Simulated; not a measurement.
Results of a calculation; reference values are marked as such.
All-electron atom: Tm in [Xe] 4f13 6s2. Code: a radial shooting solver on a logarithmic mesh with Libxc functionals. Model: scalar-relativistic Kohn-Sham, LDA (Slater exchange, Perdew-Wang correlation), spin-polarised, spherical densities, finite nucleus; open shells are filled with parallel spins first (spin-orbit coupling, left out, can overturn this in heavy ions); Fermi nuclear charge, rms radius 5.2256 fm.

Radial electron density D(r) = 4 pi r^2 rho(r):

```
   r/bohr * D(r) (the largest magnitude, 124, reaches the edge; | marks zero)
0.0007287 | *
0.0008483 | *
0.0009955 | *
 0.001159 |  *
  0.00136 |   *
 0.001583 |    *
 0.001843 |     *
 0.002163 |       *
 0.002518 |         *
 0.002955 |           *
  0.00344 |              *
 0.004037 |                 *
   0.0047 |                     *
 0.005471 |                        *
 0.006421 |                            *
 0.007475 |                                *
 0.008772 |                                    *
  0.01021 |                                      *
  0.01189 |                                        *
  0.01395 |                                        *
  0.01624 |                                        *
  0.01906 |                                      *
  0.02219 |                                     *
  0.02583 |                                    *
  0.03031 |                                    *
  0.03529 |                                       *
  0.04141 |                                             *
  0.04821 |                                                  *
  0.05657 |                                                      *
  0.06586 |                                                      *
  0.07667 |                                                   *
  0.08998 |                                             *
   0.1047 |                                         *
   0.1229 |                                          *
   0.1431 |                                              *
   0.1666 |                                                 *
   0.1955 |                                              *
   0.2276 |                                      *
   0.2671 |                            *
   0.3109 |                       *
   0.3649 |                       *
   0.4248 |                          *
   0.4945 |                          *
   0.5803 |                      *
   0.6756 |                *
   0.7928 |           *
   0.9229 |        *
    1.074 |      *
    1.261 |    *
    1.468 |   *
    1.723 | *
    2.005 |*
    2.334 |*
     2.74 |*
    3.189 *
    3.743 *
    4.357 *
    5.113 *
    5.952 *
    6.929 *
    8.132 *
    9.467 *
    11.11 *
    12.93 *
```

D(r) has 4 maxima, at r = 0.0137, 0.0618, 0.172, 0.464 bohr, and minima at 0.0262, 0.113, 0.331 bohr, inside which lie 1.92, 11.15, 29.73 electrons.

The run behind this took 1.6 s (wall time) on one thread (processor not recorded).
